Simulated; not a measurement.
The same atomization along the group O, S, Se, Te.

Program: an electronic-structure code. Geometries: PBE0-D4/def2-TZVP. ΔE: electronic, gas phase. CCSD(T)/CBS adds triple-zeta CCSD(T) − MP2 to the extrapolated MP2 energy (def2 sets, frozen cores). This one scheme is used for every species, atoms too. DFT in def2-TZVPP. Open shells (•) are unrestricted, without spin–orbit coupling. Spin–orbit coupling would lower the free atoms: a little for C, O, S; clearly for Se; strongly for Te. Elements past krypton have def2 core potentials. For Se, Te outer-core shells are correlated without core-valence functions, so the limit isn't a true one: a few kJ/mol of doubt a bond, and 10 to 20 or more in all where bonds break to atoms. Scalar relativity is left out up to krypton. One conformer a species, not always the lowest.

| reaction | ωB97X-V (kJ/mol) | PBE0-D4 (kJ/mol) |
| --- | --- | --- |
| `CNCO` → 2 C• + 7 H• + N• + O• | 4083 | 4083 |
| `CNCS` → 2 C• + 7 H• + N• + S• | 3900 | 3901 |
| `CNC[SeH]` → 2 C• + 7 H• + N• + Se• | 3822 | 3825 |
| `CNC[TeH]` → 2 C• + 7 H• + N• + Te• | 3742 | 3744 |

(1) Give the CCSD(T)/CBS values in the same order. (Best estimate.)

Largest T1 diagnostic: 0.010, for `CNC[TeH]`.

Answers

(1) The program gave: 4076, 3882, 3814, 3743 kJ/mol.

For atomizations the MP2-based limit and the directly extrapolated one differ by several kJ/mol either way, and by 10 to 25 for some Ge, Se and Sn compounds, so smaller differences from it don't rank the levels.

Wall-clock times of runs on species here (11 atoms): PBE0-D4/def2-TZVPP single point (4 runs), 2 to 3.3 s each; wB97X-V/def2-TZVPP single point (4 runs), 5 to 9.5 s each; PBE0-D4/def2-TZVP vibrational analysis (3 runs), 2.3 to 2.5 min each; CCSD(T)/def2-TZVPP single point (4 runs), 84 s to 4.9 min each. They ran on 2 to 4 threads of various AMD EPYC, Arm Neoverse and Intel Xeon processors (where recorded). Some hosts were shared, and the program was a development build.
